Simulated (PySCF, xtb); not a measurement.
C3H5N2, SMILES c1c[nH][nH+]c1, charge +1.

Harmonic wavenumbers (cm⁻¹) from xtb with GFN2-xTB at its own minimum, in rising order: 551, 588, 607, 643, 822, 842, 864, 871, 871, 1034, 1050, 1096, 1140, 1189, 1204, 1349, 1399, 1457, 1507, 3164, 3165, 3199, 3378, 3388.

Q: What does TPSSh-D3(BJ)/def2-SVP (PySCF) give at its own minimum? (An estimate is asked for; the answer gives what the named calculation found.)

A: 483, 580, 620, 637, 802, 901, 915, 931, 951, 1073, 1074, 1131, 1202, 1249, 1339, 1465, 1511, 1565, 1590, 3275, 3280, 3294, 3575, 3587. Paired by order, the mean absolute difference is 77 cm⁻¹ and the zero-point energies are 50.6 and 52.9 kcal/mol.
